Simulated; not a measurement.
`BrC1BC1`, charge 0, multiplicity 1.

Question: Give a relaxed structure at PBE0-D4/def2-TZVP. (Estimate.)

Answer: The calculation gave: 
Cartesian coordinates in Å:
```
Br 0.039 1.300 1.901
C 0.008 0.771 0.049
B 0.926 -0.418 -0.199
C -0.585 -0.604 -0.254
H -0.216 1.607 -0.599
H 2.026 -0.850 -0.181
H -1.072 -0.650 -1.227
H -1.126 -1.156 0.510
```

Wall times of runs on this molecule (8 atoms): PBE0-D4/def2-TZVP relaxation, 47 s; PBE0-D4/def2-TZVP vibrational analysis, 2.2 min. They ran on 2 threads of Arm Neoverse V2. The hosts were shared, and the program was a development build.
